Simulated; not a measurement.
`BCC=O` + `B[SeH]` → `B[Se]C=O` + `BC` at 600 K and 1 bar (substitution at a C–C bond).

Computed with an electronic-structure code on PBE0-D4/def2-TZVP structures; ΔE is electronic, products minus reactants. CCSD(T)/CBS is the MP2 limit (def2-TZVPP, def2-QZVPP) plus CCSD(T) − MP2 in def2-TZVPP, frozen cores. This one scheme is used for every species. For Se outer-core shells are correlated without core-valence functions, which leaves a few kJ/mol of doubt a bond. Scalar relativity is left out up to krypton. Each species was taken in one conformer, which may not be the lowest.

```
   species  CCSD(T)/CBS energy (Eh)  H − E (kJ/mol)  S (J/(mol·K))
   `BCC=O`               -179.04215           220.7          363.7
  `B[SeH]`              -2427.30556           106.0          301.0
`B[Se]C=O`              -2540.51661           150.2          374.9
      `BC`                -65.83255           180.5          296.9
```

H − E and S are ideal-gas, rigid-rotor, harmonic terms from PBE0-D4/def2-TZVP, for one conformer and one mirror image of each species. 1 Eh = 2625.50 kJ/mol, R = 8.31446 J/(mol·K).

Task: By hand: ΔE, ΔH, ΔS and ΔG.

Result: ΔE = (-2540.51661) + (-65.83255) − (-179.04215) − (-2427.30556) = -0.00145 Eh = -3.8 kJ/mol. Δ(H − E) = 150.2 + 180.5 − 220.7 − 106.0 = 4.0, so ΔH = 0.2 kJ/mol. ΔS = 374.9 + 296.9 − 363.7 − 301.0 = 7.1 J/(mol·K). ΔG = 0.2 − 600 × (7.1)/1000 = -4.1 kJ/mol.

Task: By hand: the equilibrium constant, and the temperature at which ΔG would vanish if ΔH and ΔS stayed fixed.

Result: log₁₀ K = −ΔG/(RT ln 10) = 0.4. ΔG = 0 at ΔH/ΔS = 28 K, though so small a ΔH makes that figure unsure.

TΔS isn't small against ΔH here. The sign of ΔG lies within the doubt. A doubt of 5 kJ/mol in ΔE shifts log₁₀ K by 0.4 here. Other conformers and mirror images would add mixing entropy, several J/(mol·K) or more a flexible species. These are equilibria of isolated gas molecules and say nothing of rates. Largest T1 diagnostic: 0.016 (customary marks: 0.02 for closed shells, 0.045 for open ones).

Wall times of runs on species here (5 to 9 atoms): PBE0-D4/def2-TZVPP single point (4 runs), 1.2 to 4.1 s each on 2 threads; CCSD(T)/def2-TZVPP single point (4 runs), 7 s to 2 min each on 2 threads; PBE0-D4/def2-TZVP relaxation (4 runs), 9.5 to 90 s each on 2 threads; CCSD(T)/def2-QZVPP single point (2 runs), 6.5 s to 3.2 min each on 2 threads, plus one NVIDIA H100 GPU for one of the runs. They ran on Arm Neoverse V1 or Arm Neoverse V2 (where recorded). Some hosts and some GPUs were shared with other jobs. The program was a development build.
